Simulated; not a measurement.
Results of a calculation; reference values are marked as such.
Minus the highest occupied eigenvalue as an estimate of the ionisation energy, Yb60+ to Yb69+. The LB94 potential has the -1/r tail that LDA and GGA lack but no energy functional. Code: a radial shooting solver on a logarithmic mesh with Libxc functionals. Model: Dirac Kohn-Sham, LB94 model potential, spin-unpolarised, spherical densities, finite nucleus; open shells fill j = l - 1/2 first; Fermi nuclear charge, rms radius 5.3108 fm.

| species | configuration | HOMO | -e(HOMO) (eV) | <r> (bohr) | IE, NIST (eV) | kind |
|---|---|---|---|---|---|---|
| Yb60+ | [Ne] | 2p3/2 | 13753.8 | 0.0746 | 13784 | theory |
| Yb61+ | [He] 2s2 2p5 | 2p3/2 | 14070.3 | 0.0741 | 14093 | theory |
| Yb62+ | [He] 2s2 2p4 | 2p3/2 | 14389.1 | 0.0736 | 14435 | theory |
| Yb63+ | [He] 2s2 2p3 | 2p3/2 | 14709.9 | 0.0732 | 14752 | theory |
| Yb64+ | [He] 2s2 2p2 | 2p1/2 | 16190.4 | 0.0657 | 16191 | theory |
| Yb65+ | [He] 2s2 2p1 | 2p1/2 | 16547.2 | 0.0653 | 16570 | theory |
| Yb66+ | [He] 2s2 | 2s1/2 | 17075.3 | 0.0790 | 17050 | theory |
| Yb67+ | [He] 2s1 | 2s1/2 | 17366.1 | 0.0786 | 17365.4 | theory |
| Yb68+ | [He] | 1s1/2 | 70197 | 0.0196 | 70123.0 | theory |
| Yb69+ | 1s1 | 1s1/2 | 71357 | 0.0195 | 71574.6 | theory |

Reference values: NIST Atomic Spectra Database (exp. = measured, semi-emp. = semi-empirical, theory = theoretical value adopted there). Spin polarisation and multiplet splitting are left out.

Beside tabulated values, note that spin-unpolarised runs miss the spin-polarisation part of the exchange energy of open shells.

Time and hardware: 10 timed runs behind this took 0.01 to 0.04 s of wall time each (median 0.03 s), on one thread (processor not recorded).
